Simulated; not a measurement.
`[CH3][Al]([OH])[Se][GaH2]` + NH₃ → `[CH3][Al]([NH2])[OH]` + `[GaH2][SeH]`  (ligand exchange at the Al–Se bond)

Gas-phase electronic energies from the program, PBE0-D4/def2-TZVP geometries. CCSD(T)/CBS is the MP2 limit (def2-TZVPP, def2-QZVPP) plus CCSD(T) − MP2 in def2-TZVPP, frozen cores. This one scheme is used for every species. DFT in def2-TZVPP. For Ga, Se outer-core shells are correlated without core-valence functions, which leaves a few kJ/mol of doubt a bond. Scalar relativity is left out up to krypton. Each species was taken in one conformer, which may not be the lowest. Close contacts that the SMILES don't draw, and that count in the energies: Ga···O 2.10 Å in `[CH3][Al]([OH])[Se][GaH2]`.

```tsv
level	ΔE (kJ/mol)
PBE-QIDH	79.4
SCS-MP2/def2-TZVPP	70.1
```

Question: What does CCSD(T)/CBS give? (Best estimate.)

Answer: The calculation gave: +72.0 kJ/mol. The listed levels differ from it by 7.4, -1.9 kJ/mol.

Question: What do rigid-rotor, harmonic-oscillator terms from PBE0-D4/def2-TZVP frequencies (298.15 K, 1 bar) make of the CCSD(T)/CBS value? (Best estimate.)

Answer: The calculation gave: ΔZPE = -9.9 kJ/mol, ΔH = +60.4 kJ/mol, ΔS = 33 J/(mol·K), ΔG = +50.4 kJ/mol. Modes under 50 cm⁻¹ make the entropy rough.

Largest T1 diagnostic among the species: 0.012.

At CCSD(T), def2-SVP lies +6.7 kJ/mol from the extrapolated value and def2-TZVPP +0.8 kJ/mol. From BLYP to BHLYP (50 % exact exchange), in def2-TZVPP and without D4, ΔE moves by +18.1 kJ/mol.

CCSD(T)/CBS has its own doubt, a few kJ/mol and more with outer-core shells, so smaller differences from it don't rank the levels.

Wall-clock times of runs on species here (4 to 11 atoms): PBE0-D4/def2-TZVPP single point (4 runs), 0.46 to 7 s each on 2 threads, plus one NVIDIA H100 GPU for one of the runs; PBE0-D4/def2-TZVP vibrational analysis (4 runs), 7.5 s to 3.2 min each on 2 threads, plus one NVIDIA H100 GPU for one of the runs. The processor was AMD EPYC 7R13 (where recorded). Some hosts and some GPUs were shared, and the program was a development build.
